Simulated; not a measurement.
Reaction (formal exchange of groups at a Ga–O bond): `B[O][GaH2]` + `C[SiH2]S[SiH3]` → `C[SiH2]S[SiH2][GaH2]` + `BO`

Isolated molecules relaxed with PBE0-D4/def2-TZVP; ΔE leaves out vibrations. CBS: MP2 limit from def2 TZ/QZ plus the TZ coupled-cluster correction, frozen cores. This one scheme is used for every species. Functionals use def2-TZVPP. For Ga outer-core shells are correlated without core-valence functions, which leaves a few kJ/mol of doubt a bond. Scalar relativity is left out up to krypton. One conformer a species, not always the lowest.

`B[O][GaH2]`:

```xyz
7

B     0.233    0.568   -1.357
O     0.035   -0.299   -0.367
Ga   -0.238   -0.616    1.371
H     0.273    1.757   -1.140
H     0.373    0.149   -2.478
H     1.060   -0.862    2.191
H    -1.737   -0.696    1.780
```

`C[SiH2]S[SiH3]`:

Cartesian coordinates in Å:
```
C -1.901 0.962 1.123
Si -0.748 0.141 -0.088
S 1.195 0.066 0.816
Si 2.241 -0.890 -0.778
H -1.563 1.975 1.353
H -1.950 0.395 2.055
H -2.908 1.022 0.702
H -0.670 0.904 -1.363
H -1.197 -1.240 -0.410
H 2.190 -0.071 -2.016
H 3.647 -1.036 -0.328
H 1.664 -2.228 -1.068
```

`C[SiH2]S[SiH2][GaH2]`:

Z-matrix (Å, degrees):
```
C
Si 1 1.876
H 1 1.094 2 111.1
H 1 1.098 2 111.5 3 -124.1
H 1 1.094 2 110.6 3 118.9
S 2 2.132 1 112.2 3 45.0
H 2 1.484 1 110.2 3 -72.0
H 2 1.487 1 108.8 3 168.2
Si 6 2.156 2 99.4 1 50.7
Ga 9 2.417 6 109.7 2 -57.8
H 9 1.489 6 104.2 2 -178.0
H 9 1.491 6 109.3 2 67.2
H 10 1.574 9 121.5 6 128.2
H 10 1.571 9 119.4 6 -53.1
```

`BO`:

```xyz
5

B     0.359    0.192   -0.108
O    -0.965    0.092    0.125
H     0.766    1.260   -0.461
H     1.080   -0.759    0.038
H    -1.240   -0.784    0.406
```

| level | ΔE (eV) |
| --- | --- |
| revPBE | 0.42 |
| HF/def2-TZVPP | 0.85 |

**Question.** What does CCSD(T)/CBS give? (Estimate.)

**Answer.** The program gave: +0.40 eV. The listed levels differ from it by 0.02, 0.45 eV.

Largest T1 diagnostic among the species: 0.016.

Leaving LDA and LC-ωPBE aside and taking each functional with its dispersion term where it has one, the values, not all of them listed here, spread over 0.34 eV, from revPBE-D4 to B2PLYP. LDA lies −0.14 eV from PBE without D4. The D4 term adds −0.16 eV with B3LYP and −0.09 eV with PBE0; it sums over pairs of atoms, weighted by their polarisabilities, and B3LYP, whose exchange is more repulsive, gets the larger term.

B3LYP here is the variant with VWN-RPA as its local correlation; programs differ in this.

CCSD(T)/CBS has its own doubt, a few kJ/mol and more with outer-core shells, so smaller differences from it don't rank the levels.

Wall-clock times of runs on species here (5 to 14 atoms): revPBE-D4/def2-TZVPP single point (4 runs), 0.55 to 6.5 s each on 2 to 4 threads, plus one NVIDIA H100 GPU for one of the runs; PBE0-D4/def2-TZVPP single point (4 runs), 0.65 to 6.5 s each on 2 to 4 threads, plus one NVIDIA H100 GPU for one of the runs; CCSD(T)/def2-TZVPP single point (4 runs), 2.5 to 66 s each on 2 to 4 threads, plus one NVIDIA H100 GPU for one of the runs; PBE0-D4/def2-TZVP vibrational analysis (4 runs), 13 s to 2.5 min each on 2 to 4 threads, plus one NVIDIA H100 GPU for one of the runs. They ran on various AMD EPYC and Arm Neoverse processors (where recorded). Some hosts and some GPUs were shared, and the program was a development build.
